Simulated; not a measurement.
Reactions of C3H9AlO3, SMILES `C[O][Al]([O]C)[O]C`.

Program: an electronic-structure code. Geometries: PBE0-D4/def2-TZVP. ΔE: electronic, gas phase. CCSD(T)/CBS adds triple-zeta CCSD(T) − MP2 to the extrapolated MP2 energy (def2 sets, frozen cores). This one scheme is used for every species. DFT in def2-TZVPP. For Ge outer-core shells are correlated without core-valence functions, which leaves a few kJ/mol of doubt a bond. Scalar relativity is left out up to krypton. Each species was taken in one conformer, which may not be the lowest.

| reaction | B2PLYP (kJ/mol) | PBE0-D4 (kJ/mol) | MP2/CBS(def2) (kJ/mol) | ωB97M-V (kJ/mol) |
| --- | --- | --- | --- | --- |
| `C[O][Al]([O]C)[O]C` + `[OH][GeH]([F])[F]` → `C[O][Al]([F])[O]C` + `C[O][GeH]([OH])[F]` | -17 | -17 | -25 | -17 |
| `C[O][Al]([O]C)[O]C` + `CC=O` → `C[O][AlH][O]C` + `COC(C)=O` | 82 | 69 | 86 | 75 |
| `C[O][Al]([O]C)[O]C` + `C#COC=O` → `C[O][AlH][O]C` + `C#COC(=O)OC` | 118 | 103 | 123 | 108 |
| `C[O][Al]([O]C)[O]C` + `NC1CO1` → `C[O][Al]([NH2])[O]C` + `COC1CO1` | 45 | 42 | 45 | 42 |
| `C[O][Al]([O]C)[O]C` + `N#C[SiH](F)F` → `C[O][Al]([F])[O]C` + `CO[SiH](F)C#N` | -20 | -21 | -24 | -21 |
| `C[O][Al]([O]C)[O]C` + `N=CCCl` → `C[O][Al]([Cl])[O]C` + `COCC=N` | -17 | -22 | -16 | -21 |

Q: Give the CCSD(T)/CBS values in the same order. (Best estimate.)

A: Computed: -24, 84, 119, 43, -23, -19 kJ/mol.

Largest T1 diagnostic: 0.016, for `C#COC=O`.

Wall-clock times of runs on species here: PBE0-D4/def2-TZVP vibrational analysis (12 runs), 21 s to 5.1 min each. They ran on 2 to 4 threads of various AMD EPYC, Arm Neoverse and Intel Xeon processors (where recorded), plus one NVIDIA H100 GPU for one of the runs. Some shared hosts and GPUs; development build.
